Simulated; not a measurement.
All-electron atom: No+ in [Rn] 5f14 7s1. Calculated with a radial shooting solver on a logarithmic mesh with Libxc functionals: Dirac Kohn-Sham, PBEsol, spin-unpolarised, spherical densities, point nucleus.

Normalised radial functions P(r) = r R(r) (large component), r in bohr:

```
   r/bohr * 6s1/2, o 6p1/2 (the largest magnitude, 1.08, reaches the edge; | marks zero, & curves that meet)
0.0007957                             o *
0.0009263                             o *
 0.001087                             |o *
 0.001276                             |o *
 0.001497                             |o *
 0.001757                             |o *
 0.002062                             |o *
 0.002419                             |o  *
 0.002816                             |o  *
 0.003305                             |o  *
 0.003879                             | o *
 0.004552                             | o *
 0.005341                             | o *
 0.006268                             |  &
 0.007356                             |  &
 0.008563                             | *o
  0.01005                             |*  o
  0.01179                             *   o
  0.01384                            *|    o
  0.01624                           * |    o
  0.01906                          *  |    o
  0.02236                        *    |    o
  0.02604                        *    |   o
  0.03055                       *     |   o
  0.03585                        *    | o
  0.04208                         *   o
  0.04938                           o*|
  0.05794                         o   | *
    0.068                       o     |    *
  0.07916                      o      |      *
   0.0929                       o     |       *
    0.109                         o   |     *
   0.1279                             o *
   0.1501                          *  |   o
   0.1762                     *       |       o
   0.2067                  *          |        o
   0.2407                    *        |       o
   0.2824                          *  |  o
   0.3315                        o    |    *
    0.389                  o          |            *
   0.4565               o             |              *
   0.5357                  o          |          *
   0.6286                          o  |*
   0.7318                  *          |      o
   0.8588        *                    |                o
    1.008  *                          |                      o
    1.183  *                          |                         o
    1.388      *                      |                       o
    1.629            *                |                  o
    1.911                  *          |             o
    2.225                       *     |        o
    2.611                          *  |    o
    3.064                            *|  o
    3.596                             *o
     4.22                             &
    4.952                             &
    5.811                             &
    6.765                             &
    7.939                             &
    9.316                             &
    10.93                             &
```

6s1/2: eigenvalue -70.733 eV, 5 radial nodes at r = 0.0126, 0.0533, 0.138, 0.301, 0.638 bohr, <r> = 1.21 bohr, 90 % of the charge inside 1.72 bohr. 6p1/2: eigenvalue -45.765 eV, 4 radial nodes at r = 0.0434, 0.130, 0.300, 0.662 bohr, <r> = 1.35 bohr, 90 % of the charge inside 1.95 bohr.

The calculation behind this needed 0.24 s of wall time on one thread (processor not recorded).
